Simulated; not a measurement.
The gradient vanishes at this geometry of SbHF2 (point group C2v).

```xyz
4

Sb    -0.5497     0.0000     0.0000
H      1.1812     0.0000     0.0000
F     -0.3157     2.0012     0.0000
F     -0.3157    -2.0012     0.0000
```
Charge 0, spin multiplicity 1.

**Question.** A frequency calculation with PBE/def2-TZVP with def2 ECPs, restricted follows. What does it show?

**Answer.** First-order saddle, 215i cm⁻¹. Vibrational wavenumbers (cm⁻¹): 215i, 178, 499, 499, 829, 1881. The lowest imaginary mode moves mainly H2. Stepping along it and relaxing lowers the energy by 32.2 kcal/mol: the bonds are kept, in a shape that is pyramidal, angles summing to 282° (that point against this one: F–Sb 1.93 against 2.01 Å; sorted bond angles differing by up to 70°), and the point group is then Cs (minimum).
